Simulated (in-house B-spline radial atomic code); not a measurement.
Ionisation energies with and without relativity, with size and susceptibility from the Dirac run. Dirac energy differences include first-order Breit, QED and recoil terms. NIST's values go from ground level to ground level; the uncertainty of those that are theory runs from under 0.1 % in few-electron ions to several per cent in heavy many-electron ones. Computed with a B-spline radial code for spherical atoms: non-relativistic Hartree-Fock and Dirac-Hartree-Fock, averages of the configuration (point nuclei without relativity, finite nuclei with it).

For ions that NIST doesn't list, the configuration is carried over from the isoelectronic series.

```
ion           configuration     configuration after  ionisation non-relativistic (eV)  ionisation Dirac Breit and QED (eV)  tabulated value (eV)  tabulated kind  radius at density 0.001 (bohr)  diamagnetic susceptibility (10⁻⁶ cm³/mol)
 Se       [Ar] 3d10 4s2 4p4       [Ar] 3d10 4s2 4p3                             9.940                                9.906              9.752368        measured                           4.283                                    -32.466
 Rh            [Kr] 4d8 5s1                [Kr] 4d8                             5.712                                6.074                7.4589        measured                           4.429                                    -41.476
 Pd               [Kr] 4d10                [Kr] 4d9                             6.669                                6.453              8.336839        measured                           3.962                                    -34.041
 Cd           [Kr] 4d10 5s2           [Kr] 4d10 5s1                             6.926                                7.342               8.99382        measured                           4.499                                    -41.462
 Sb       [Kr] 4d10 5s2 5p3       [Kr] 4d10 5s2 5p2                             7.669                                7.624              8.608389        measured                           4.734                                    -49.711
 Tm           [Xe] 4f13 6s2           [Xe] 4f13 6s1                             4.746                                5.085              6.184402        measured                           5.191                                    -62.026
 No           [Rn] 5f14 7s2           [Rn] 5f14 7s1                             4.475                                5.467               6.62621        measured                           5.073                                      -70.2
 Fl  [Rn] 5f14 6d10 7s2 7p2  [Rn] 5f14 6d10 7s2 7p1                             5.887                                6.228                     -               -                           4.819                                     -74.59
```

Run times: 32 timed runs behind this took 0.06 to 2.5 s of wall time each (median 0.79 s), on one thread (processor not recorded).
